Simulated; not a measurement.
Bond length: PBE against PBE0 for 8 species with Ge–H bonds (Å; each level at its own relaxed geometries; where no basis is named, def2-TZVP; DFT functionals carry a dispersion term only where D3 is named).

```
species                                                quantity    PBE
-----------------------------------------------  --------------  -----
[Cl2GeH]+, singlet                               mean Ge–H bond  1.535
germylsilane, singlet                            mean Ge–H bond  1.548
[Ge3H7]+, singlet                                mean Ge–H bond  1.541
GeH3(tBu) (SMILES C[C](C)(C)[GeH3]), singlet     mean Ge–H bond  1.552
[GeH5Si]+, singlet                               mean Ge–H bond  1.538
trigermane (SMILES [GeH3][GeH2][GeH3]), singlet  mean Ge–H bond  1.549
GeHCl3, singlet                                  mean Ge–H bond  1.538
digermane, singlet                               mean Ge–H bond  1.548
```

In which direction, and by how much, should these PBE values differ from PBE0?

Over these rows PBE lies above PBE0 in 8 and below it in 0. Mean signed difference +0.011 Å (median +0.010), mean absolute 0.011 Å. Range: +0.010 (germylsilane, singlet) to +0.014 ([Cl2GeH]+, singlet); nearest: germylsilane, singlet; [Ge3H7]+, singlet; GeH3(tBu) (SMILES C[C](C)(C)[GeH3]), singlet; trigermane (SMILES [GeH3][GeH2][GeH3]), singlet; digermane, singlet.

```json
[
 {"species": "[Cl2GeH]+, singlet", "quantity": "mean Ge–H bond", "PBE": "1.535", "PBE0": "1.522", "PBE − PBE0": "+0.014"},
 {"species": "germylsilane, singlet", "quantity": "mean Ge–H bond", "PBE": "1.548", "PBE0": "1.538", "PBE − PBE0": "+0.010"},
 {"species": "[Ge3H7]+, singlet", "quantity": "mean Ge–H bond", "PBE": "1.541", "PBE0": "1.531", "PBE − PBE0": "+0.010"},
 {"species": "GeH3(tBu) (SMILES C[C](C)(C)[GeH3]), singlet", "quantity": "mean Ge–H bond", "PBE": "1.552", "PBE0": "1.542", "PBE − PBE0": "+0.010"},
 {"species": "[GeH5Si]+, singlet", "quantity": "mean Ge–H bond", "PBE": "1.538", "PBE0": "1.527", "PBE − PBE0": "+0.011"},
 {"species": "trigermane (SMILES [GeH3][GeH2][GeH3]), singlet", "quantity": "mean Ge–H bond", "PBE": "1.549", "PBE0": "1.538", "PBE − PBE0": "+0.010"},
 {"species": "GeHCl3, singlet", "quantity": "mean Ge–H bond", "PBE": "1.538", "PBE0": "1.525", "PBE − PBE0": "+0.013"},
 {"species": "digermane, singlet", "quantity": "mean Ge–H bond", "PBE": "1.548", "PBE0": "1.537", "PBE − PBE0": "+0.010"}
]
```

PBE0 is itself an approximate functional, so these are differences between two approximations. How the rows were picked: each rests on the lowest structure that PBE0 found for a species, here main-group singlets alone whose bonds of this kind lie within 0.06 Å of each other, and only if it has the bonds drawn (isomer and cluster sets apart). 9 such values of this class stand on points that pass the checks (modes over 15 cm⁻¹, clear bonding, no singlet with degenerate open orbitals and, where defined, T1 under 0.022 for singlets or 0.03 for open shells and <S²> within 0.1 of the pure value); species with a large T1 in CCSD(T) are not taken. For 9 of them PBE reaches like points (same bonds, angles within 12°, torsions within 30°, angle sums at three-coordinate atoms within 8°) that pass too. These 8, one a species, are a random draw from those not tabulated elsewhere. Differences are taken before rounding.

[GeH5Si]+ is the isomer [H2Si–GeH3]+, and [Ge3H7]+ is the chain [H2Ge–GeH2–GeH3]+.
